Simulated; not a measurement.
`[AlH2][SiH]([SiH3])Cl` + `O[SiH3]` → `[AlH2][SiH]([SiH3])O[SiH3]` + HCl at 500 K and 1 bar (ligand exchange at the Si–Cl bond).

Isolated molecules relaxed with PBE0-D4/def2-TZVP; ΔE leaves out vibrations. CCSD(T)/CBS is the MP2 limit (def2-TZVPP, def2-QZVPP) plus CCSD(T) − MP2 in def2-TZVPP, frozen cores. This one scheme is used for every species. Each species was taken in one conformer, which may not be the lowest.

```json
{"species": "`[AlH2][SiH]([SiH3])Cl`", "CCSD(T)/CBS energy (Eh)": "-1283.57831", "H − E (kJ/mol)": "182.8", "S (J/(mol·K))": "468.3"}
{"species": "`O[SiH3]`", "CCSD(T)/CBS energy (Eh)": "-366.69042", "H − E (kJ/mol)": "127.4", "S (J/(mol·K))": "292.9"}
{"species": "`[AlH2][SiH]([SiH3])O[SiH3]`", "CCSD(T)/CBS energy (Eh)": "-1189.88644", "H − E (kJ/mol)": "273.3", "S (J/(mol·K))": "558.5"}
{"species": "HCl", "CCSD(T)/CBS energy (Eh)": "-460.38127", "H − E (kJ/mol)": "32.5", "S (J/(mol·K))": "201.9"}
```

H − E and S are ideal-gas, rigid-rotor, harmonic terms from PBE0-D4/def2-TZVP, for one conformer and one mirror image of each species. 1 Eh = 2625.50 kJ/mol, R = 8.31446 J/(mol·K).

By hand: ΔE, ΔH, ΔS and ΔG.

ΔE = (-1189.88644) + (-460.38127) − (-1283.57831) − (-366.69042) = 0.00102 Eh = 2.7 kJ/mol. Δ(H − E) = 273.3 + 32.5 − 182.8 − 127.4 = -4.4, so ΔH = -1.7 kJ/mol. ΔS = 558.5 + 201.9 − 468.3 − 292.9 = -0.8 J/(mol·K). ΔG = -1.7 − 500 × (-0.8)/1000 = -1.3 kJ/mol.

By hand: the equilibrium constant, and the temperature at which ΔG would vanish if ΔH and ΔS stayed fixed.

log₁₀ K = −ΔG/(RT ln 10) = 0.1. ΔG = 0 at ΔH/ΔS = 2125 K, though so small a ΔH makes that figure unsure.

The number of gas molecules stays the same, so ΔS is small and ΔH decides. The sign of ΔG lies within the doubt. A doubt of 5 kJ/mol in ΔE shifts log₁₀ K by 0.5 here. Other conformers and mirror images would add mixing entropy, several J/(mol·K) or more a flexible species. Modes under 60 cm⁻¹, often nearly free rotors, make the harmonic entropy too high. These are equilibria of isolated gas molecules and say nothing of rates. Largest T1 diagnostic: 0.013 (customary marks: 0.02 for closed shells, 0.045 for open ones).

Wall times of runs on species here (2 to 14 atoms): CCSD(T)/def2-QZVPP single point, 0.95 s on 2 threads; PBE0-D4/def2-TZVPP single point (4 runs), 0.2 to 6.5 s each on 2 to 4 threads; PBE0-D4/def2-TZVP relaxation (4 runs), 0.65 s to 3.1 min each on 2 to 4 threads; MP2/def2-QZVPP single point (3 runs), 4.3 to 35 s each on 2 to 4 threads; PBE0-D4/def2-TZVP vibrational analysis (4 runs), 1.5 s to 4.3 min each on 2 to 4 threads; CCSD(T)/def2-TZVPP single point (4 runs), 0.25 s to 8.1 min each on 2 to 4 threads. They ran on Arm Neoverse V1 or Intel Xeon 6975P-C (where recorded). Some hosts were shared with other jobs. The program was a development build.
